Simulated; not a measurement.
C3H8Ge, SMILES `C/C=[CH]/[GeH3]` at its PBE0-D4/def2-TZVP geometry, where that method's forces vanish. Total charge 0; spin multiplicity 1.

```xyz
12

C     0.6774   -1.9210   -0.5789
C     0.5197   -0.4655   -0.2995
C    -0.5469    0.1004    0.2587
Ge   -0.6804    1.9995    0.5917
H     1.5521   -2.3245   -0.0587
H     0.8417   -2.0967   -1.6468
H    -0.2019   -2.4871   -0.2667
H     1.3635    0.1623   -0.5869
H    -1.3845   -0.5356    0.5420
H    -1.8796    2.6079   -0.1593
H     0.6153    2.6765    0.1118
H    -0.8762    2.2837    2.0927
```

Problem. What forces (eV/Å) does ωB97M-V/def2-TZVPP give on these atoms? (Best estimate.)

Solution. The calculation gave: 
```
C1   0.059 -0.286 -0.068
C2  -0.019  0.264  0.046
C3  -0.011 -0.079 -0.005
Ge4 -0.013  0.153  0.027
H5  -0.083  0.037 -0.038
H6  -0.024  0.018  0.094
H7   0.061  0.045 -0.021
H8  -0.069 -0.037  0.026
H9   0.076  0.021 -0.031
H10  0.094 -0.052  0.053
H11 -0.090 -0.056  0.032
H12  0.019 -0.028 -0.115
```

Wall times of runs on this molecule (12 atoms): PBE0-D4/def2-TZVPP single point, 4.1 s; B97M-V/def2-TZVPP single point, 11 s; PBE0-D4/def2-TZVP relaxation, 27 s; PBE0-D4/def2-TZVP vibrational analysis, 2.7 min. They ran on 4 threads of Arm Neoverse V1. The hosts were shared with other jobs. The program was a development build.
